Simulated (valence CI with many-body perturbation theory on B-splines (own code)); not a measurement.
# Lv³⁵⁺: calculated level list

Computed by valence CI with perturbative core correlation (CI+MBPT): three valence electrons over a frozen Dirac-Fock core [Xe] 4f14 5d10, radial functions for each j: 7 s, 7 p, 7 d, 7 f, 4 g, 2 h, with the one-electron correlation potential Σ1, the two-electron term Σ2, the three-electron term Σ3, Breit, model QED; selected CI, second order for the rest, scaled by the run's own slope (own B-spline code, finite nucleus).

No measured spectrum was set against this ion. As an estimate, large intervals hold to a few tenths of a per cent, small ones and those within an open d or f shell to about a per cent. Excitations out of the core, of the other parity, are not computed and may begin above about 176 eV (a cautious bound); beyond it only levels of the ground parity were kept, without lifetimes. The start configuration was taken from a lighter ion of the sequence.

Levels 1 to 45 of 148, with energies above the lowest level, (5f5/2^3) J=9/2. "Leading %" is the weight of the configuration and term that name the level; weights of strongly mixed levels are sums over their largest components and can fall short. In the jj column 3d3/2^4 stands for four electrons in 3d with j = 3/2.

| No. | Configuration | Term | J | E (eV) | Leading % | g | Leading jj |
| --- | --- | --- | --- | --- | --- | --- | --- |
| 1 | 5f3 | 4I° | 9/2 | 0.000 | 59 | 0.817 | 5f5/2^3 (98 %) |
| 2 | 5f3 | 2D° | 3/2 | 3.619 | 44 | 0.806 | 5f5/2^3 (98 %) |
| 3 | 5f3 | 4G° | 5/2 | 6.073 | 42 | 0.806 | 5f5/2^3 (96 %) |
| 4 | 5f3 | 4I° | 11/2 | 10.394 | 86 | 0.980 | 5f5/2^2 5f7/2 (99 %) |
| 5 | 5f3 | 2G° | 9/2 | 12.371 | 35 | 0.996 | 5f5/2^2 5f7/2 (98 %) |
| 6 | 5f3 | 4F° | 5/2 | 13.647 | 64 | 0.998 | 5f5/2^2 5f7/2 (99 %) |
| 7 | 5f3 | 4S° | 3/2 | 13.733 | 36 | 1.262 | 5f5/2^2 5f7/2 (99 %) |
| 8 | 5f3 | 2K° | 13/2 | 13.813 | 56 | 1.003 | 5f5/2^2 5f7/2 (95 %) |
| 9 | 5f3 | 2G° | 7/2 | 13.974 | 52 | 0.987 | 5f5/2^2 5f7/2 (99 %) |
| 10 | 5f3 | 4G° | 7/2 | 15.547 | 55 | 1.071 | 5f5/2^2 5f7/2 (97 %) |
| 11 | 5f3 | 2L° | 15/2 | 15.644 | 48 | 1.018 | 5f5/2^2 5f7/2 (96 %) |
| 12 | 5f3 | 4D° | 5/2 | 16.567 | 39 | 1.093 | 5f5/2^2 5f7/2 (98 %) |
| 13 | 5f3 | 4D° | 1/2 | 16.648 | 65 | 0.227 | 5f5/2^2 5f7/2 (99 %) |
| 14 | 5f3 | 4D° | 3/2 | 16.667 | 43 | 1.050 | 5f5/2^2 5f7/2 (97 %) |
| 15 | 5f3 | 2I° | 11/2 | 16.974 | 44 | 1.038 | 5f5/2^2 5f7/2 (98 %) |
| 16 | 5f3 | 2H° | 9/2 | 18.304 | 37 | 1.068 | 5f5/2^2 5f7/2 (90 %) |
| 17 | 5f3 | 4I° | 13/2 | 22.404 | 68 | 1.052 | 5f5/2 5f7/2^2 (96 %) |
| 18 | 5f3 | 4D° | 7/2 | 23.654 | 43 | 1.225 | 5f5/2^2 5f7/2 (75 %) |
| 19 | 5f3 | 2H° | 9/2 | 24.313 | 41 | 1.073 | 5f5/2 5f7/2^2 (98 %) |
| 20 | 5f3 | 4I° | 15/2 | 24.928 | 50 | 1.079 | 5f5/2 5f7/2^2 (91 %) |
| 21 | 5f3 | 4F° | 7/2 | 25.009 | 42 | 1.078 | 5f5/2 5f7/2^2 (92 %) |
| 22 | 5f3 | 2H° | 11/2 | 25.012 | 64 | 1.098 | 5f5/2 5f7/2^2 (96 %) |
| 23 | 5f3 | 4S° | 3/2 | 25.390 | 40 | 1.284 | 5f5/2 5f7/2^2 (98 %) |
| 24 | 5f2.6s | 4H | 7/2 | 26.207 | 82 | 0.706 | 5f5/2^2 6s (99 %) |
| 25 | 5f3 | 2D° | 5/2 | 26.628 | 67 | 1.175 | 5f5/2 5f7/2^2 (98 %) |
| 26 | 5f3 | 4G° | 9/2 | 26.682 | 46 | 1.102 | 5f5/2 5f7/2^2 (95 %) |
| 27 | 5f3 | 2P° | 1/2 | 27.518 | 65 | 0.428 | 5f5/2 5f7/2^2 (99 %) |
| 28 | 5f2.6s | 4H | 9/2 | 27.539 | 42 | 0.982 | 5f5/2^2 6s (98 %) |
| 29 | 5f3 | 2I° | 11/2 | 27.710 | 36 | 1.087 | 5f5/2 5f7/2^2 (97 %) |
| 30 | 5f3 | 2I° | 13/2 | 28.103 | 85 | 1.052 | 5f5/2 5f7/2^2 (99 %) |
| 31 | 5f2.6s | 4F | 3/2 | 28.576 | 71 | 0.531 | 5f5/2^2 6s (97 %) |
| 32 | 5f3 | 2D° | 3/2 | 28.603 | 46 | 1.003 | 5f5/2 5f7/2^2 (98 %) |
| 33 | 5f3 | 2L° | 17/2 | 28.647 | 100 | 1.055 | 5f5/2 5f7/2^2 (100 %) |
| 34 | 5f3 | 2F° | 5/2 | 29.273 | 48 | 0.977 | 5f5/2 5f7/2^2 (98 %) |
| 35 | 5f2.6s | 4F | 5/2 | 29.540 | 39 | 1.060 | 5f5/2^2 6s (97 %) |
| 36 | 5f3 | 2F° | 7/2 | 30.375 | 34 | 1.161 | 5f5/2 5f7/2^2 (83 %) |
| 37 | 5f3 | 2G° | 9/2 | 31.668 | 74 | 1.073 | 5f5/2 5f7/2^2 (92 %) |
| 38 | 5f3 | 2F° | 7/2 | 32.879 | 51 | 1.054 | 5f5/2 5f7/2^2 (93 %) |
| 39 | 5f2.6s | 4P | 1/2 | 35.192 | 59 | 2.199 | 5f5/2^2 6s (95 %) |
| 40 | 5f3 | 2K° | 15/2 | 35.351 | 50 | 1.100 | 5f7/2^3 (94 %) |
| 41 | 5f3 | 2F° | 5/2 | 36.829 | 52 | 1.011 | 5f5/2 5f7/2^2 (75 %) |
| 42 | 5f3 | 2G° | 9/2 | 36.967 | 50 | 1.119 | 5f7/2^3 (95 %) |
| 43 | 5f2.6s | 4H | 11/2 | 37.882 | 84 | 1.122 | 5f5/2 5f7/2 6s (99 %) |
| 44 | 5f2.6s | 4H | 9/2 | 38.203 | 53 | 1.034 | 5f5/2 5f7/2 6s (98 %) |
| 45 | 5f3 | 2H° | 11/2 | 38.254 | 51 | 1.123 | 5f7/2^3 (97 %) |

The ionisation energy to 5f2 3H_4 of the next ion comes out as 1076.2 eV. All 148 levels together are meant to be complete up to 176.412 eV.

Time and hardware: the calculation behind this took 1.8 min (wall time) on one thread of Intel Xeon at 2.3 GHz. The host was shared with other jobs.
